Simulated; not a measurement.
Correlation energies from several functionals, in hartree. Species: Rn3+ [Hg] 6p3; B2+ [He] 2s1; Gd3+ [Xe] 4f7; Zn+ [Ar] 3d10 4s1; Kr [Kr]. Method: non-relativistic Kohn-Sham, exchange-only PBE, spin-polarised, spherical densities, point nucleus; computed with a radial shooting solver on a logarithmic mesh with Libxc functionals. Every spin shell is full or empty, so the densities are truly spherical. Functionals are evaluated on that one density, not self-consistently.

| functional | Rn3+ | B2+ | Gd3+ | Zn+ | Kr |
|---|---|---|---|---|---|
| PW92 | -8.8234 | -0.18943 | -6.1704 | -2.6054 | -3.2665 |
| VWN5 | -8.8593 | -0.19036 | -6.1969 | -2.6180 | -3.2811 |
| PZ | -8.8302 | -0.18860 | -6.1632 | -2.6005 | -3.2647 |
| Wigner | -4.4457 | -0.11104 | -3.2262 | -1.5233 | -1.9075 |
| PBE | -5.1940 | -0.055244 | -3.5175 | -1.3737 | -1.7610 |
| PBEsol | -5.8106 | -0.070984 | -3.9602 | -1.5743 | -2.0113 |
| PW91 | -5.5758 | -0.065017 | -3.7934 | -1.4926 | -1.9086 |
| TPSS | -5.1896 | -0.053477 | -3.5187 | -1.3759 | -1.7647 |
| revTPSS | -5.2306 | -0.056237 | -3.5524 | -1.3973 | -1.7920 |
| B95 | -6.4822 | -0.068107 | -4.3596 | -1.6451 | -2.1093 |
| Tao-Mo | -5.0810 | -0.038302 | -3.4229 | -1.3100 | -1.6824 |

Cost: 5 timed runs behind this took 0.12 to 0.44 s of wall time each (median 0.27 s), on one thread (processor not recorded).
